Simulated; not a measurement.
Values are calculated unless marked as measured or tabulated.
Task: Species: Hs. Configuration: [Rn] 5f14 6d6 7s2. Level of theory: scalar-relativistic Kohn-Sham, PBE, spin-polarised, spherical densities, point nucleus; open shells are filled with parallel spins first (spin-orbit coupling, left out, can overturn this in heavy ions) (a radial shooting solver on a logarithmic mesh with Libxc functionals). Some entries of the table are withheld. Estimate them.

| orbital | occ. | eigenvalue (eV) | <r> (bohr) |
|---|---|---|---|
| 1s down | 1 | -175161.5 | 0.01044 |
| 1s up | 1 | -175161.5 | 0.01044 |
| 2s up | 1 | -35029.73 | 0.04386 |
| 2s down | 1 | -35029.63 | 0.04386 |
| 2p up | 3 | -26822.24 | 0.04359 |
| 2p down | 3 | -26822.15 | 0.04359 |
| 3s up | 1 | -9281.609 | 0.1142 |
| 3s down | 1 | -9281.575 | 0.1142 |
| 3p up | 3 | -7083.665 | 0.1232 |
| 3p down | 3 | -7083.631 | 0.1232 |
| 3d up | 5 | -5677.458 | 0.1133 |
| 3d down | 5 | -5677.391 | 0.1133 |
| 4s up | 1 | -2590.113 | 0.2441 |
| 4s down | 1 | -2590.033 | 0.2441 |
| 4p up | 3 | -1879.555 | 0.2720 |
| 4p down | 3 | -1879.486 | 0.2720 |
| 4d up | 5 | -1343.864 | 0.2808 |
| 4d down | 5 | -1343.780 | 0.2808 |
| 4f up | 7 | -831.2358 | 0.2679 |
| 4f down | 7 | -831.1554 | 0.2679 |
| 5s up | 1 | -642.0823 | 0.4860 |
| 5s down | 1 | -641.8872 | 0.4860 |
| 5p up | 3 | -409.1169 | 0.5602 |
| 5p down | 3 | -408.9507 | 0.5602 |
| 5d up | 5 | -217.9685 | 0.6370 |
| 5d down | 5 | -217.8090 | 0.6368 |
| 6s up | 1 | -105.7523 | 1.024 |
| 6s down | 1 | -104.9136 | 1.019 |
| 6p up | 3 | (1) | 1.299 |
| 6p down | 3 | (2) | 1.289 |
| 5f up | 7 | -42.8400 | 0.8038 |
| 5f down | 7 | -42.4393 | 0.7993 |
| 7s up | 1 | -8.4312 | 2.723 |
| 7s down | 1 | -6.7391 | 2.853 |
| 6d up | 5 | (3) | (4) |
| 6d down | 1 | (5) | (6) |
| 7p up | 0 | -1.2987 | 4.717 |

Result: 
(1) 6p up eigenvalue (eV): -47.6725
(2) 6p down eigenvalue (eV): -46.0012
(3) 6d up eigenvalue (eV): -5.9433
(4) 6d up <r> (bohr): 2.063
(5) 6d down eigenvalue (eV): -3.8255
(6) 6d down <r> (bohr): 2.155

Run time: the calculation behind this took 0.35 s (wall time) on one thread (processor not recorded).
